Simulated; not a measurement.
Starting geometry of a relaxation: CH7OSi2 (charge +1), drawn as OC[SiH+][SiH3].

```xyz
11

C      1.5203    -0.3746    -0.2317
Si    -0.0218    -0.2228     0.8173
Si    -2.0070     0.0672    -0.1622
O      2.4269     0.6405     0.0961
H      1.2486    -0.3281    -1.3098
H      1.9903    -1.3587    -0.0288
H      0.0756    -0.2860     2.2829
H     -2.5948     1.3370     0.2898
H     -2.8987    -1.0445     0.2000
H     -1.8288     0.0997    -1.6214
H      2.0894     1.4702    -0.3323
```
Charge +1, spin multiplicity 1.

Problem. Where does a relaxation with B3LYP (VWN5)-D3(BJ)/def2-TZVP, restricted as run take it?

Solution. After 24 energy evaluations the energy has fallen by 109.5 kJ/mol and it rearranges, SMILES [SiH3][Si@H]1C[OH+]1. Against the intended bonding: Newly counted as bonds: Si2–O4 (2.69 → 1.84 Å). The end point (C1): minimum.

Final geometry:
```xyz
11

C      1.5554    -0.7358    -0.2399
Si     0.1148    -0.2395     0.7966
Si    -1.9778     0.2418    -0.1765
O      1.5146     0.7572     0.1517
H      1.4530    -0.8560    -1.3122
H      2.4604    -1.1597     0.1773
H      0.3716    -0.3220     2.2418
H     -2.5425     1.3693     0.5864
H     -2.7497    -1.0082    -0.0481
H     -1.6561     0.5840    -1.5769
H      1.4563     1.3689    -0.6004
```

Another start of this set ends 179.2 kJ/mol lower at this level ([H]/[O+]=[SiH]/C[SiH3]; C1). Bonds are judged by distance (1.2 times the sum of covalent radii, 1.32 for bridging hydrogen, 1.5 where pieces are held stiffly; atoms across a flat four-ring of two O, N, S or halogen bridges, and doubly bridged s-block atoms, are not joined).
